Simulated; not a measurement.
## Nudged elastic band run: CH4OSSi

Input file:

```yaml
crystal:
  periodic: [false, false, false]
  atoms:
    - { symbol: C, position_ang: [-0.32036, 0.965583, 0.015102] }
    - { symbol: O, position_ang: [-0.728078, -0.015885, 0.944086] }
    - { symbol: Si, position_ang: [-0.387079, -1.645771, 1.183931] }
    - { symbol: S, position_ang: [1.036449, -2.155664, -0.428413] }
    - { symbol: H, position_ang: [0.781042, 1.126808, 0.043819] }
    - { symbol: H, position_ang: [-0.603853, 0.689214, -1.025608] }
    - { symbol: H, position_ang: [-0.816535, 1.925505, 0.264855] }
    - { symbol: H, position_ang: [1.130414, -0.946889, -1.053572] }
basis:
  gaussian: { orbitals: def2-SVP }
hamiltonian:
  xc: pbe
  dispersion: d4
neb:
  order_check: false
  images: 5
  f_tol: 0.05
  max_iterations: 60
  initial_path: idpp
  final_atoms:
    - { symbol: C, position_ang: [-0.43514394, 0.91171983, -0.11821615] }
    - { symbol: O, position_ang: [-1.00916885, -0.14695177, 0.61831589] }
    - { symbol: Si, position_ang: [-0.55793328, -1.72528675, 0.9864089] }
    - { symbol: S, position_ang: [1.4003828, -1.9851178, -0.00542136] }
    - { symbol: H, position_ang: [-0.29292072, 0.63821751, -1.18834213] }
    - { symbol: H, position_ang: [-1.1115985, 1.78980602, -0.07300502] }
    - { symbol: H, position_ang: [0.5530324, 1.21358772, 0.29736935] }
    - { symbol: H, position_ang: [1.54535009, -0.75307376, -0.57290949] }
```

Command:

```bash
$ dft run input.yaml --threads 1 --pin off --max-ram 2048MiB --backend cpu --events-out ev --progress --plain --runs-dir out
```

Output, in part (warnings, iteration lines, the closing report on the highest movable image, with atoms numbered from 0):

```
NEB end point (image 0): max|allowed force component| = 5.767e-3 eV/Å (the criterion of neb.relax_end_points is 1.000e-2)
NEB end point (image 6): max|allowed force component| = 1.025e-2 eV/Å (the criterion of neb.relax_end_points is 1.000e-2)
NEB iter   1: max|band force component| = 1.046e0 eV/Å  barrier→ = 0.2050 eV  barrier← = 0.2050 eV  Δτ_max = 0.1694 Å  (197 SCF iters)
NEB iter   2: max|band force component| = 2.662e-1 eV/Å  barrier→ = 0.0295 eV  barrier← = 0.0295 eV  CI = image 3  Δτ_max = 0.1079 Å  (146 SCF iters)
NEB iter   3: max|band force component| = 2.421e-1 eV/Å  barrier→ = 0.0290 eV  barrier← = 0.0290 eV  CI = image 3  Δτ_max = 0.0562 Å  (144 SCF iters)
NEB iter   4: max|band force component| = 4.075e-2 eV/Å  barrier→ = 0.0147 eV  barrier← = 0.0147 eV  CI = image 3  Δτ_max = 0.0000 Å  (292 SCF iters)
Total energy: -21842.43800213 eV, -802.6947912422 hartree
Atom 0 at    -0.551438     0.839048    -0.340940 Å, force     0.015618     0.039020    -0.025548 eV/Å
Atom 1 at    -1.042536    -0.246759     0.406511 Å, force    -0.006185    -0.013125     0.008874 eV/Å
Atom 2 at    -0.490442    -1.683954     1.079766 Å, force    -0.015996    -0.007761     0.008548 eV/Å
Atom 3 at     1.656770    -1.791659     0.576611 Å, force     0.000751    -0.010971     0.005925 eV/Å
Atom 4 at     0.533509     0.748248    -0.582119 Å, force    -0.013190     0.004027     0.000705 eV/Å
Atom 5 at    -1.109939     0.921315    -1.297698 Å, force     0.001308    -0.017416    -0.000457 eV/Å
Atom 6 at    -0.699383     1.783803     0.224464 Å, force     0.005105    -0.008945     0.013605 eV/Å
Atom 7 at     1.795458    -0.627140    -0.122395 Å, force     0.012588     0.015171    -0.011652 eV/Å
Dipole moment:     0.003368     0.469971    -0.268208 e Å
```

The run converged. A vibrational analysis at the climbing image gives one clearly imaginary mode, 84i cm⁻¹: a first-order saddle point.

Final band (atoms are numbered from 1 in the order of the input):

| image | path coordinate (Å) | energy (kcal/mol) | dihedral H5–C1–O2–Si3 (°) |
| --- | --- | --- | --- |
| 0 | 0.00 | 0.0 | -60 |
| 1 | 0.55 | 0.1 | -39 |
| 2 | 1.10 | 0.2 | -19 |
| 3 | 1.65 | 0.3 | 0 |
| 4 | 2.20 | 0.2 | 20 |
| 5 | 2.75 | 0.1 | 40 |
| 6 | 3.30 | 0.0 | 61 |

The run took 62 s on 1 thread of Arm Neoverse V1, on a shared host, peak memory 0.12 GiB.
